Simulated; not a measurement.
All-electron atom: neutral barium in [Xe] 6s2. Calculated with a radial shooting solver on a logarithmic mesh with Libxc functionals: scalar-relativistic Kohn-Sham, LDA (Slater exchange, Perdew-Wang correlation), spin-unpolarised, spherical densities, finite nucleus; Fermi nuclear charge, rms radius 4.8378 fm.

Local quantities along the radius. ELF = 1/(1 + alpha^2) is the electron localisation function; alpha = (tau - tau_W)/tau_unif compares the Pauli kinetic energy density with that of the uniform gas. tau is taken from the large components.

```
   r/bohr * ELF (the largest magnitude, 1, reaches the edge; | marks zero)
 0.001661 |                                                      *
 0.001949 |                                                      *
 0.002269 |                                                      *
 0.002642 |                                                      *
   0.0031 |                                                      *
 0.003609 |                                                      *
 0.004202 |                                                      *
 0.004931 |                                                      *
  0.00574 |                                                      *
 0.006683 |                                                      *
 0.007842 |                                                      *
  0.00913 |                                                      *
  0.01063 |                                                     *
  0.01247 |                                                     *
  0.01452 |                                                    *
   0.0169 |                                                  *
  0.01984 |                                              *
  0.02309 |                                       *
  0.02688 |                             *
  0.03155 |                     *
  0.03673 |                 *
  0.04276 |                  *
  0.05018 |                        *
  0.05841 |                                *
    0.068 |                                      *
   0.0798 |                                        *
   0.0929 |                                      *
   0.1082 |                              *
   0.1269 |                    *
   0.1478 |                 *
    0.172 |                      *
   0.2019 |                                 *
    0.235 |                                        *
   0.2736 |                                        *
    0.321 |                                 *
   0.3737 |                 *
   0.4351 |          *
   0.5106 |                    *
   0.5944 |                                    *
    0.692 |                                         *
    0.812 |                                     *
   0.9453 |                          *
    1.101 |                *
    1.291 |                *
    1.503 |                            *
     1.75 |                                       *
    2.054 |                                        *
    2.391 |                              *
    2.784 |              *
    3.267 |       *
    3.803 |           *
    4.427 |                                *
    5.195 |                                                  *
    6.048 |                                                      *
    7.041 |                                                      *
    8.263 |                                                      *
    9.619 |                                                      *
     11.2 |                                                      *
    13.14 |                                                      *
```

On this mesh the ELF has minima near r = 0.037, 0.15, 0.44, 1.1, 3.3 bohr, which separate the shells, and maxima near 0.080 (0.75), 0.27 (0.75), 0.69 (0.77), 2.1 (0.74).

The calculation behind this took 0.15 s on one thread (processor not recorded).
